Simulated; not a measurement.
Reactions of CH6AlNSi, SMILES `C=[N][AlH][SiH3]`.

Program: an electronic-structure code. Geometries: PBE0-D4/def2-TZVP. ΔE: electronic, gas phase. CCSD(T)/CBS adds triple-zeta CCSD(T) − MP2 to the extrapolated MP2 energy (def2 sets, frozen cores). This one scheme is used for every species. Functionals use def2-TZVPP. Elements past krypton have def2 core potentials. For Sn outer-core shells are correlated without core-valence functions, which leaves a few kJ/mol of doubt a bond. One conformer a species, not always the lowest.

```csv
reaction,B2PLYP (kJ/mol),ωB97X-V (kJ/mol),MP2/CBS(def2) (kJ/mol),PBE-D4 (kJ/mol)
`C=[N][AlH][SiH3]` → `N=[C]([AlH2])[SiH3]`,118,114,109,122
`C=[N][AlH][SiH3]` + `NBS` → `[SiH3]NBS` + `C=[N][AlH2]`,-35,-32,-43,-11
`C=[N][AlH][SiH3]` + HCl → `[SiH3][AlH][Cl]` + `C=N`,-82,-87,-87,-77
`C=[N][AlH][SiH3]` + `C[CH2][SnH]([F])[Cl]` → `[F][SnH]([SiH3])[Cl]` + `C=[N][AlH][CH2]C`,-18,-15,-16,-13
`C=[N][AlH][SiH3]` → `[AlH2][CH]1N[SiH2]1`,108,97,77,99
`C=[N][AlH][SiH3]` → `C[N]1[AlH][SiH2]1`,-8,-14,-32,-18
`C=[N][AlH][SiH3]` + `[CH3][Al]([F])[SH]` → `[CH3][Al]([F])[S][SiH3]` + `C=[N][AlH2]`,-49,-51,-64,-38
```

**Question.** Give the CCSD(T)/CBS values in the same order. (Best estimate.)

**Answer.** The calculation gave: 111, -34, -87, -12, 95, -15, -52 kJ/mol.

Largest T1 diagnostic: 0.015, for `C=[N][AlH][SiH3]`.

Wall-clock times of runs on species here (2 to 13 atoms): PBE-D4/def2-TZVPP single point (15 runs), 0.25 to 4.2 s each; PBE0-D4/def2-TZVP vibrational analysis (13 runs), 1.5 s to 3.2 min each. They ran on 2 to 4 threads of various AMD EPYC, Arm Neoverse and Intel Xeon processors (where recorded). Some hosts were shared, so the times are rough. The program was a development build.
